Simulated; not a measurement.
Input (B3LYP-D3(BJ)/def2-TZVP):

Input:
```yaml
crystal:
  periodic: [false, false, false]
  atoms:
    - {symbol: Ga, position_ang: [0.55641086, 0.13251904, -0.79483486]}
    - {symbol: H, position_ang: [-0.51614191, -0.19499969, 0.73959540]}
basis:
  gaussian:
    orbitals: def2-TZVP
hamiltonian:
  xc: b3lyp
  dispersion: d3bj
total_charge: 1
magnetization: {spin_polarized: true, initial_magnetization: 1}
relax: {f_tol: 0.002, max_steps: 150}
```

End of the output:

```
the calculation of the forces begins
reference -52386.27025857 eV, -1925.1599233132 hartree; 16, 15 occupied and 38, 39 virtual orbitals, 383 factors
relax step   3: F+E_penalty+E_count = -52386.29302997 eV  Δ(F+E_penalty+E_count) = +1.321e-2 eV  max|allowed force component| = 5.023e-1 eV/Å  Δτ_max = 0.0763 Å  (28 SCF iters, rejected (line search))
these checks for a lower state are left out or cut short: starts, cluster_reference, orbital_swaps, neighbouring_geometries, increment
integrals: 0.01 GiB planned
383 factors; integrals over basis functions are off by at most 4.4e-4 eV
mean field: 0.15 GiB planned
mean field evaluation 32: about -52386.2842 eV, gradient 1.2e0 eV
mean field -52386.29383782 eV, -1925.1607898346 hartree, gradient 4.0e-5 eV, S^2 0.759795; 0 other end points of the search recorded, 0 dependent functions left out
the calculation of the forces begins
reference -52386.29401362 eV, -1925.1607962953 hartree; 16, 15 occupied and 38, 39 virtual orbitals, 383 factors
relax step   4: F+E_penalty+E_count = -52386.31700908 eV  Δ(F+E_penalty+E_count) = -1.077e-2 eV  max|allowed force component| = 1.025e-2 eV/Å  Δτ_max = 0.0328 Å  (25 SCF iters, accepted)
these checks for a lower state are left out or cut short: starts, cluster_reference, orbital_swaps, neighbouring_geometries, increment
integrals: 0.01 GiB planned
383 factors; integrals over basis functions are off by at most 4.5e-4 eV
mean field: 0.15 GiB planned
mean field -52386.29386376 eV, -1925.1607907877 hartree, gradient 6.1e-5 eV, S^2 0.759750; 0 other end points of the search recorded, 0 dependent functions left out
the calculation of the forces begins
reference -52386.29403950 eV, -1925.1607972463 hartree; 16, 15 occupied and 38, 39 virtual orbitals, 383 factors
relax step   5: F+E_penalty+E_count = -52386.31702368 eV  Δ(F+E_penalty+E_count) = -1.460e-5 eV  max|allowed force component| = 1.258e-3 eV/Å  Δτ_max = 0.0013 Å  (20 SCF iters, accepted)
integrals: 0.01 GiB planned
383 factors; integrals over basis functions are off by at most 4.5e-4 eV
mean field: 0.15 GiB planned
mean field -52386.29386376 eV, -1925.1607907877 hartree, gradient 6.1e-5 eV, S^2 0.759750; 1 other end points of the search recorded, 0 dependent functions left out
the calculation of the forces begins
reference -52386.29403950 eV, -1925.1607972463 hartree; 16, 15 occupied and 38, 39 virtual orbitals, 383 factors
Total energy: -52386.31719943 eV, -1925.1616483579 hartree
Atom 0 at     0.497062     0.114396    -0.709928 Å, force     0.000880     0.000269    -0.001258 eV/Å
Atom 1 at    -0.456793    -0.176877     0.654689 Å, force    -0.000880    -0.000269     0.001258 eV/Å
Dipole moment:    -0.031613    -0.009653     0.045226 e Å
```
